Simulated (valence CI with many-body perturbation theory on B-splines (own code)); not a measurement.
## E1 line list for Fm LXXXVIII

Computed by relativistic CI+MBPT: three valence electrons over a frozen Dirac-Fock core [Ne], radial functions for each j: 11 s, 11 p, 9 d, 7 f, 5 g, 2 h, 1 i, with the one-electron correlation potential Σ1, the two-electron term Σ2, the three-electron term Σ3, Breit, model QED; selected CI, second order for the rest (own B-spline code, finite nucleus).

No measured spectrum was set against this ion. As an estimate, large intervals hold to a few tenths of a per cent, small ones and those within an open d or f shell to about a per cent.

Lines 1 to 50 of 277 in falling wavelength, among levels below 4653.3 eV, chosen from the strongest by gf and those to the six lowest levels. Wavelengths and rates use the calculated energies. Electric multipoles are in the length gauge, E1 and E2 with the static RPA response of the core. Weak lines are less certain than strong ones. Lines between different terms over intervals too small for the method are left out, as are lines whose strength nearly cancels. The highest levels of a list are the least certain.

Levels are named by their leading jj configuration (3d3/2^4 stands for four electrons in 3d with j = 3/2), which in mixed levels can hold well under half, so a name can repeat and another be missing. Letters in brackets count levels of one name in rising energy.

```
λ vac (Å)                          Upper                          Lower   A (s⁻¹)  log gf  Branch %
    53.35     (3s 3p1/2 3p3/2) J=3/2 [a]             (3s^2 3p3/2) J=3/2  3.92e+09   -2.17       1.2
    51.40      (3p1/2 3p3/2 3d5/2) J=9/2     (3s 3p3/2 3d5/2) J=7/2 [b]  1.87e+10   -1.13       0.2
    48.41     (3s 3p1/2 3d3/2) J=3/2 [a]     (3s 3p1/2 3p3/2) J=3/2 [b]  1.95e+09   -2.56       1.4
    48.10          (3p1/2 3d3/2^2) J=5/2             (3s 3d3/2^2) J=3/2  2.67e+10   -1.25       0.3
    47.61         (3s 3p1/2 3p3/2) J=5/2             (3s^2 3p3/2) J=3/2  3.56e+10   -1.14      95.0
    47.41         (3s 3p1/2 3d5/2) J=7/2             (3s^2 3d5/2) J=5/2  5.15e+10   -0.86       4.1
    45.97     (3s 3d3/2 3d5/2) J=7/2 [a]     (3s 3p3/2 3d5/2) J=5/2 [b]  2.88e+10   -1.14       0.1
    45.82          (3p1/2 3d3/2^2) J=3/2             (3s 3d3/2^2) J=5/2  3.68e+10   -1.33       0.1
    45.74      (3p1/2 3p3/2 3d3/2) J=7/2     (3s 3p3/2 3d3/2) J=5/2 [b]  2.97e+10   -1.13       0.1
    45.52      (3p1/2 3p3/2 3d5/2) J=9/2     (3s 3p3/2 3d5/2) J=7/2 [a]  1.98e+10   -1.21       0.2
    44.82     (3s 3p1/2 3d5/2) J=5/2 [b]             (3s^2 3d5/2) J=5/2  4.17e+10   -1.12       3.1
    44.62  (3p1/2 3p3/2 3d5/2) J=5/2 [a]     (3s 3p3/2 3d5/2) J=3/2 [a]  4.89e+10   -1.06       0.3
    44.62     (3s 3p1/2 3d3/2) J=3/2 [a]         (3s 3p1/2 3p3/2) J=5/2  5.19e+09   -2.21       3.7
    44.62          (3p1/2 3p3/2^2) J=1/2             (3s 3p3/2^2) J=1/2  7.95e+10   -1.32       0.2
    44.56      (3p1/2 3p3/2 3d3/2) J=7/2         (3s 3p3/2 3d3/2) J=7/2  3.85e+10   -1.04       0.1
    44.16         (3s 3p1/2 3d5/2) J=3/2             (3s^2 3d5/2) J=5/2  5.72e+10   -1.17       2.0
    44.11             (3s 3p1/2^2) J=1/2             (3s^2 3p1/2) J=1/2  9.18e+10   -1.27     100.0
    43.94     (3s 3p1/2 3p3/2) J=3/2 [b]             (3s^2 3p3/2) J=3/2  5.77e+10   -1.17       0.9
    43.34  (3p1/2 3p3/2 3d5/2) J=3/2 [b]         (3s 3p3/2 3d5/2) J=1/2  5.58e+10   -1.20       0.2
    43.27         (3s 3p1/2 3d3/2) J=5/2     (3s 3p1/2 3p3/2) J=3/2 [b]  2.60e+10   -1.36      40.3
    43.16          (3p1/2^2 3p3/2) J=3/2     (3s 3p1/2 3p3/2) J=3/2 [b]  8.10e+10   -1.04       2.0
    42.75     (3s 3p3/2 3d3/2) J=5/2 [a]             (3s 3p3/2^2) J=5/2  4.88e+10   -1.10       0.3
    42.71          (3p1/2^2 3d5/2) J=5/2         (3s 3p1/2 3d5/2) J=3/2  7.06e+10   -0.94       4.9
    42.49  (3p1/2 3p3/2 3d3/2) J=3/2 [a]          (3p1/2 3p3/2^2) J=3/2  4.37e+10   -1.33       0.1
    42.28  (3p1/2 3p3/2 3d5/2) J=3/2 [a]     (3s 3p3/2 3d5/2) J=5/2 [a]  8.77e+10   -1.03       0.4
    42.22  (3p1/2 3p3/2 3d3/2) J=5/2 [a]     (3s 3p3/2 3d3/2) J=5/2 [a]  6.54e+10   -0.98       0.4
    42.11          (3p1/2^2 3d5/2) J=5/2     (3s 3p1/2 3d5/2) J=5/2 [b]  7.34e+10   -0.93       5.1
    41.85  (3p1/2 3p3/2 3d5/2) J=5/2 [a]     (3s 3p3/2 3d5/2) J=5/2 [a]  4.70e+10   -1.13       0.3
    41.82  (3p1/2 3p3/2 3d5/2) J=7/2 [b]     (3s 3p3/2 3d5/2) J=7/2 [a]  4.12e+10   -1.06       0.3
    40.63         (3s 3p1/2 3p3/2) J=1/2             (3s^2 3p3/2) J=3/2  6.87e+10   -1.47       0.1
    40.53     (3s 3p1/2 3d3/2) J=3/2 [a]     (3s 3p1/2 3p3/2) J=3/2 [a]  2.14e+10   -1.68      15.2
    40.52          (3p1/2 3p3/2^2) J=3/2             (3s 3p3/2^2) J=5/2  1.10e+11   -0.97       0.3
    40.42  (3p1/2 3p3/2 3d5/2) J=5/2 [b]     (3s 3p3/2 3d5/2) J=7/2 [a]  7.28e+10   -0.97       0.2
    40.39          (3p1/2^2 3d3/2) J=3/2          (3p1/2^2 3p3/2) J=3/2  9.81e+10   -1.02      31.1
    40.28          (3p1/2^2 3d3/2) J=3/2         (3s 3p1/2 3d3/2) J=5/2  1.50e+11   -0.84      47.6
    40.22         (3s 3p1/2 3d3/2) J=5/2         (3s 3p1/2 3p3/2) J=5/2  1.86e+10   -1.57      28.8
    40.12          (3p1/2^2 3p3/2) J=3/2         (3s 3p1/2 3p3/2) J=5/2  1.23e+11   -0.92       3.1
    40.09  (3p1/2 3p3/2 3d5/2) J=7/2 [a]         (3s 3p3/2 3d5/2) J=9/2  1.05e+11   -0.69       0.4
    40.05  (3p1/2 3p3/2 3d3/2) J=5/2 [b]         (3s 3p3/2 3d3/2) J=7/2  1.10e+11   -0.80       0.2
    40.05          (3p1/2^2 3d5/2) J=5/2         (3s 3p1/2 3d5/2) J=7/2  1.38e+11   -0.70       9.5
    39.89          (3p1/2 3d3/2^2) J=5/2  (3p1/2 3p3/2 3d3/2) J=5/2 [a]  4.02e+10   -1.24       0.4
    39.33      (3p1/2 3p3/2 3d5/2) J=9/2         (3s 3p3/2 3d5/2) J=9/2  7.33e+10   -0.77       0.7
    38.54          (3p1/2 3d3/2^2) J=3/2  (3p1/2 3p3/2 3d3/2) J=5/2 [b]  8.20e+10   -1.14       0.1
    37.64         (3s 3p1/2 3d3/2) J=1/2     (3s 3p1/2 3p3/2) J=3/2 [b]  6.16e+09   -2.58       0.0
    36.87         (3s 3p1/2 3d3/2) J=5/2     (3s 3p1/2 3p3/2) J=3/2 [a]  4.05e+07   -4.30       0.1
    36.78          (3p1/2^2 3p3/2) J=3/2     (3s 3p1/2 3p3/2) J=3/2 [a]  1.84e+10   -1.83       0.5
    35.41     (3s 3p1/2 3d3/2) J=3/2 [b]     (3s 3p1/2 3p3/2) J=3/2 [b]  2.29e+09   -2.76       0.0
    35.03             (3s^2 3d3/2) J=3/2             (3s^2 3p3/2) J=3/2  3.71e+08   -3.56       0.0
    33.34     (3s 3p1/2 3d3/2) J=3/2 [b]         (3s 3p1/2 3p3/2) J=5/2  2.96e+10   -1.70       0.0
    32.70         (3s 3p1/2 3d3/2) J=1/2     (3s 3p1/2 3p3/2) J=3/2 [a]  1.17e+10   -2.43       0.0
```

(1) How does gf follow from A for the line at 39.33 Å?

## Answers

(1) gf = 1.4992 × (2J+1)_upper × A / σ², with σ = 2542625 cm⁻¹ and 2J+1 = 10: gf = 0.170.

Time and hardware: the run behind this took 96 s (wall time) on one thread of Arm Neoverse V1. The host was shared with other jobs.
